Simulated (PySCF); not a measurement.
# Relativistic effects on the NMR shieldings of In(PH3)Me3 ([CH3][In]([CH3])([CH3])<-[PH3], C3H12InP)

Bonds: In1-P2, In1-C6, In1-C10, In1-C14. P2 carries H3, H4, H5; C6 carries H7, H8, H9; C10 carries H11, H12, H13; C14 carries H15, H16, H17.

Calculated values (PySCF 2.14 with density-fitted X2C routines): GIAO shieldings, PBE0/pcSseg-1 (x2c-TZVPall-2c with s functions decontracted on In, pcSseg-1 with s functions decontracted on P), gas phase, finite nuclei, PBE0-D3(BJ)/def2-SVP geometry.

Equivalent atoms are averaged.

Isotropic shieldings, scalar-relativistic X2C:
```json
{"atoms": "In1", "σ (ppm)": "2602"}
{"atoms": "P2", "σ (ppm)": "549.5"}
{"atoms": "C6/C10/C14", "σ (ppm)": "195.0"}
{"atoms": "H3/H4/H5", "σ (ppm)": "28.50"}
{"atoms": "H7/H8/H9/H11/H12/H13/H15/H16/H17", "σ (ppm)": "31.52"}
```

Task: Give the shieldings of the two-component calculation and the changes.

Result: 
| atoms | place against the nearest atom past Zn | spin change | σ, full (ppm) |
| --- | --- | --- | --- |
| In1 | itself | +790 | 3393 |
| P2 | bonded | +30.6 | 580.1 |
| C6/C10/C14 | bonded | -3.3 | 191.7 |
| H3/H4/H5 | 2 bonds away | +0.23 | 28.73 |
| H7/H8/H9/H11/H12/H13/H15/H16/H17 | 2 bonds away | -0.08 | 31.44 |

Spin change: spin–orbit X2C less spin-free X2C; at a heavy nucleus it also holds the spin-dependent field terms, which shield all compounds of the element alike (a few ppm at F already). Among H and C the largest spin change is at C6/C10/C14 (bonded): deshielded by 3.3 ppm, so its chemical shift rises against a spin-free estimate.

Task: How much does spin–orbit coupling lower the total energy, and what happens to the HOMO–LUMO gap?

Result: With screened-nuclear spin–orbit coupling the energy falls by 19.7 eV, nearly all of it in the cores of the heavy atoms; the gap goes from 6.79 to 6.73 eV.

Of two timed runs behind this (inputs of 17 atoms), the shorter took 2.3 min of wall time and the longer 7 min, on one thread of Arm Neoverse N1. The hosts were shared with other jobs.
